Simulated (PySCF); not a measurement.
Al(H)(OH)2(MeCN) (C₂H₆AlNO₂), SMILES CC#N.[OH][AlH][OH] (of its parts, which are bonded in the computed structure), neutral, multiplicity 1.

The structure is a stationary point at PBE0-D3(BJ)/def2-SVP. The structure was generated by enumeration; whether it is a known compound was not checked. The values are those of a single conformer.

These are HF/def2-TZVP in PySCF values and carry that method's errors.

Isolated molecule, no solvent.

```
Quantity                                                                                                         Result
---------------------------------------------------------------------------------------------  ------------------------
total energy                                                                                         -525.58032 hartree
highest occupied level                                                                                        -10.81 eV
lowest empty level                                                                                              2.53 eV
orbital gap                                                                                                    13.34 eV
dipole moment                                                                                                    7.88 D
quadrupole, principal values (traceless, Buckingham form, about the centre of nuclear charge)  -18.93, -6.60, 25.53 D·Å
mean static polarisability                                                                         54.8 bohr³ (8.12 Å³)
polarisability, principal values                                                                 46.9, 47.6, 69.9 bohr³
```
